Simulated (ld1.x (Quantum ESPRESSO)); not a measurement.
# He (Z = 2): PAW pseudisation with LDA (PZ), fully relativistic reference atom.

- Element: He
- Generator: ld1.x (Quantum ESPRESSO) 7.5
- Type: PAW
- Functional: LDA (PZ)
- Relativity: fully relativistic
- Frozen core: none
- Valence charge: 2
- Reference configuration: 1s2
- Partial waves: 1s (bound): rcut 0.45, rcutus 0.55 bohr; 1s channel at 0.05 Ry: rcut 0.45, rcutus 0.55 bohr
- Local potential: all-electron potential smoothed inside 0.55 bohr (lloc = -2)
- Core correction: none
- Augmentation charge: BESSEL, radius 0.40 bohr

Open shells are filled in proportion to 2j + 1 (rel_dist='average').

Does the generator finish with these settings?

Yes, a potential is produced and its reference levels are reproduced.

Tests: 1s1; 1s1.5. Which has the largest error in its energy relative to the reference configuration, and how large is it?

1s1, with -0.3 meV (all-electron minus pseudo) on +26.49 eV.

The ghost test of this file was not conclusive.

The run behind this needed 1.4 s (wall time) on one thread (processor not recorded).
